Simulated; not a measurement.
These are the program with frozen-core CCSD(T)/cc-pVTZ // PBE0-D4/def2-TZVP values and carry that method's errors. The geometry is that of the parent before the electron was removed.

Input:
```yaml
crystal:
  periodic: [false, false, false]
  atoms:
    - { symbol: C, position_ang: [0.758899, 0.025691, -0.004857] }
    - { symbol: N, position_ang: [-0.737318, -0.024961, 0.004719] }
    - { symbol: H, position_ang: [1.128405, -0.809754, -0.594894] }
    - { symbol: H, position_ang: [1.112949, -0.047725, 1.020767] }
    - { symbol: H, position_ang: [1.069114, 0.969549, -0.447062] }
    - { symbol: H, position_ang: [-1.119412, 0.04092, -0.94145] }
    - { symbol: H, position_ang: [-1.078962, -0.897898, 0.413172] }
    - { symbol: H, position_ang: [-1.133676, 0.744178, 0.549603] }
basis:
  gaussian: { orbitals: cc-pVTZ }
correlation:
  method: ccsd_t
total_charge: 2
magnetization:
  spin_polarized: true
  initial_magnetization: 1
```

Output:

```
WARN dft: RAYON_NUM_THREADS=2 ignored (pool sized by the plan → 2); use --threads N
Functional definition: HF
803 factors; integrals over basis functions are off by at most 1.1e-3 eV
mean field evaluation 1: about -2575.7437 eV, gradient 4.1e1 eV
mean field evaluation 2: about -2575.7449 eV, gradient 4.1e1 eV
mean field evaluation 4: about -2582.0067 eV, gradient 3.1e0 eV
mean field evaluation 8: about -2582.1358 eV, gradient 2.2e-1 eV
mean field evaluation 16: about -2580.6111 eV, gradient 1.9e1 eV
mean field evaluation 32: about -2582.1268 eV, gradient 4.6e-6 eV
mean field evaluation 64: about -2582.1268 eV, gradient 1.8e-6 eV
mean field evaluation 96: about -2582.0276 eV, gradient 2.5e0 eV
mean field evaluation 128: about -2580.2065 eV, gradient 6.2e-1 eV
mean field evaluation 160: about -2582.1388 eV, gradient 3.3e-2 eV
mean field evaluation 192: about -2582.1268 eV, gradient 4.6e-6 eV
mean field -2582.13885673 eV, -94.8918527482 hartree, gradient 2.9e-6 eV, S^2 0.760464; 11 other end points of the search recorded, 0 dependent functions left out
determinant -2582.13885673 eV, -94.8918527482 hartree, with singles and doubles -2592.89096342 eV, -95.2869853810 hartree
determinant -2582.12677239 eV, -94.8914086570 hartree, with singles and doubles -2592.89934509 eV, -95.2872934016 hartree
determinant -2580.20999217 eV, -94.8209682832 hartree, with singles and doubles -2590.80132533 eV, -95.2101925977 hartree
determinant -2582.13885673 eV, -94.8918527482 hartree, with singles and doubles -2592.75371989 eV, -95.2819417744 hartree
determinant -2582.12677239 eV, -94.8914086570 hartree, with singles and doubles -2592.75577202 eV, -95.2820171887 hartree
2 core orbitals not correlated
reference -2582.12677239 eV, -94.8914086570 hartree; 7, 6 occupied and 135, 136 virtual orbitals, 803 factors
second order -9.83023340 eV of doubles, -0.00000000 eV of singles
cycle   1  -10.62900035 eV  change   -7.2e-7 eV  update   1.3e-6
perturbative correction -0.35482307 eV, -0.0130395071 hartree
Total energy: -2593.11059581 eV, -95.2950567225 hartree
```

Cost: very roughly 2.2 core-minutes.
